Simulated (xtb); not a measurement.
xtb input:

```bash
xtb mol.xyz --gfn 2 --sp --chrg 0 --uhf 2
```
mol.xyz:
```
4

S     -0.92221320     0.05614290     0.47181313
S      0.92278838     0.05434478    -0.47089818
H     -1.53509157    -0.87361723    -0.28708287
H      1.52588870    -0.89418562     0.27244361
```

### Question
Which total energy does the run end on?

### Answer
-7.38036 Eh (GFN2-xTB).
